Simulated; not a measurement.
A set of 12 reactions (redistribution), with CCSD(T)/CBS values in kJ/mol:

| reaction | ΔE |
| --- | --- |
| `C[SiH](N)BF` + `[AlH2][CH2]OCS` → `FBOCS` + `C[SiH](N)[CH2][AlH2]` | -296.2 |
| `FC[SiH]([SiH3])S` + `BC[SiH3]` → `FC[SiH2][SiH3]` + `[SiH3]CBS` | -37.5 |
| `C=C[SiH2][AsH2]` + `C[SiH2]C[SiH2]Cl` → `C[SiH2]C[AsH2]` + `C=C[SiH2][SiH2]Cl` | 76.5 |
| `[NH2][Al]([OH])[SiH3]` + `B[CH2][SnH]([Cl])[Cl]` → `[NH2][Al]([OH])[SiH2]Cl` + `B[CH2][SnH2][Cl]` | 4.8 |
| `C[CH2][AlH2]` + `C[CH]([GeH3])Br` → `C[CH2][AlH][Br]` + `C[CH2][GeH3]` | -227.0 |
| `Cl[Si](Cl)(Cl)I` + `C=CS[Si](F)(F)F` → `C=CS[Si](Cl)(Cl)Cl` + `F[Si](F)(F)I` | 3.8 |
| `[F][In]([F])[Br]` + `[AlH2][I]` → `[F][In]([F])[I]` + `[AlH2][Br]` | -28.2 |
| `F[SiH2][AlH2]` + `C[SiH](C)[AlH][Cl]` → `F[SiH]([AlH2])[AlH][Cl]` + `C[SiH2]C` | -26.0 |
| `O[SiH2][SnH2][OH]` + `CB1N[SiH2]1` → `[CH3][SnH2][SiH2]O` + `OB1N[SiH2]1` | -61.2 |
| `[SiH3]C[Se][SiH3]` + `F[B](Cl)[GeH3]` → `[SiH3][Se][GeH3]` + `FB(Cl)C[SiH3]` | -144.1 |
| `C[O][GeH]` + `[OH][Ge]([OH])([F])[F]` → `C[O][Ge][OH]` + `[OH][GeH]([F])[F]` | -74.3 |
| `C[SiH](N)BF` + `N[CH2][GeH2][NH2]` → `C[SiH](N)[GeH2][NH2]` + `NCBF` | -72.3 |

Computed with an electronic-structure code on PBE0-D4/def2-TZVP structures; ΔE is electronic, products minus reactants. CBS: MP2 limit from def2 TZ/QZ plus the TZ coupled-cluster correction, frozen cores. Functionals use def2-TZVPP. Elements past krypton have def2 core potentials. For As, Br, Ge, I, In, Se, Sn outer-core shells are correlated without core-valence functions, which leaves a few kJ/mol of doubt a bond. Scalar relativity is left out up to krypton. One conformer a species, not always the lowest. Close contacts that the SMILES don't draw, and that count in the energies: Cl···Al 2.51 Å in `F[SiH]([AlH2])[AlH][Cl]`.

Q: Give the mean, mean absolute and largest difference (level minus CCSD(T)/CBS, kJ/mol) for: PBE-D4, r2SCAN-D4, PBE0-D4, ωB97X-V, ωB97M-V, PBE, MP2/def2-TZVPP, SCS-MP2/def2-TZVPP, CCSD/def2-TZVPP, CCSD(T)/def2-TZVPP, HF/def2-QZVPP, SCS-MP2/def2-QZVPP, MP2/CBS(def2), CCSD/CBS(def2). (Best estimate.)

A: the program gave:
```csv
level,mean,mean absolute,largest
PBE-D4,-0.6,6.2,17.7
r2SCAN-D4,-2.9,3.9,-8.8
PBE0-D4,-1.9,3.9,-8.1
ωB97X-V,0.5,2.2,9.4
ωB97M-V,-2.1,3.0,-7.6
PBE,0.1,5.6,21.4
MP2/def2-TZVPP,-2.5,3.3,-12.6
SCS-MP2/def2-TZVPP,0.2,2.7,6.0
CCSD/def2-TZVPP,0.2,3.1,8.8
CCSD(T)/def2-TZVPP,-0.1,2.7,6.9
HF/def2-QZVPP,2.4,8.5,25.8
SCS-MP2/def2-QZVPP,0.3,1.9,5.5
MP2/CBS(def2),-2.4,3.8,-12.7
CCSD/CBS(def2),0.3,1.6,4.7
```

The largest T1 diagnostic in the set is 0.016, for `C[O][GeH]` (customary mark 0.02).

CCSD(T)/CBS is a level of theory with its own doubt, and the functionals carry their triple-zeta basis error, so these figures describe this set and don't rank the functionals.

Wall times of runs on species here (4 to 15 atoms): PBE-D4/def2-TZVPP single point (47 runs), 0.6 to 6.5 s each on 2 to 4 threads, plus one NVIDIA H100 GPU for 4 of the runs; B97M-V/def2-TZVPP single point (29 runs), 1.9 to 18 s each on 2 to 4 threads; MP2/def2-QZVPP single point (43 runs), 3.9 to 49 s each on 2 to 4 threads, plus one NVIDIA H100 GPU for 5 of the runs; PBE0-D4/def2-TZVP vibrational analysis (29 runs), 4.3 s to 5.4 min each on 2 to 4 threads. They ran on various AMD EPYC, Arm Neoverse and Intel Xeon processors (where recorded). Some hosts and some GPUs were shared with other jobs. The program was a development build.
